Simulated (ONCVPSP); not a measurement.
**Ca: ONCV pseudisation with PBE, scalar-relativistic reference atom.**

calcium (Ca), optimised norm-conserving Vanderbilt (ONCV), made with ONCVPSP 4.0.1 (PBE, scalar-relativistic). Core [Ar], reference 4s2. Waves: 4s: rc 3.55 bohr, ncon 4, nbas 7, qcut 1.6 1/bohr, 1 projector; p scattering state at 0.06 Ha: rc 3.15 bohr, ncon 3, nbas 6, qcut 2.7 1/bohr, 1 projector; d scattering state at 0.24 Ha: rc 3.65 bohr, ncon 4, nbas 9, qcut 2.8 1/bohr, 2 projectors, debl 1.4 Ha; f scattering state at 0.43 Ha: rc 3.20 bohr, ncon 4, nbas 7, qcut 3 1/bohr, 2 projectors, debl 1 Ha. Local part: polynomial inside 2.80 bohr (lpopt 5, dvloc0 6 Ha). Core correction: Teter function, fcfact 3, rcfact 1.65.

In the p channel the program set the typed energies aside and used 0.050 Ha. In the d channel the program set the typed energies aside and used -0.072, 1.328 Ha.

All-electron outer shells of the reference configuration (PBE, scalar-relativistic, ld1.x):

```tsv
shell	level (eV)	outermost node (bohr)	outermost maximum (bohr)
4s	-3.77	1.43	3.42
```

Calculated quality:

```json
{"Cutoffs needed": "2.0 Ha and 8.1 Ha (the cutoffs (Ha) at which the residual kinetic energy of the hardest occupied pseudo-wave falls to 1 and 0.1 mHa per electron) The cutoffs count occupied waves only; projector 2 of the d channel, the hardest unoccupied one, needs 30 Ha at the loose tolerance.", "Ghost test": "no bound ghost flagged; no localised positive-energy state flagged", "Largest excitation error": "+340 meV (all-electron minus pseudo) for 3d1 4s1, out of 4 test configurations", "rms error of d²Exc/dni dnj": "3.04 mHa without and 3.54 mHa with the model core"}
```

Generation and tests took about 3 s on one core of a shared server CPU.
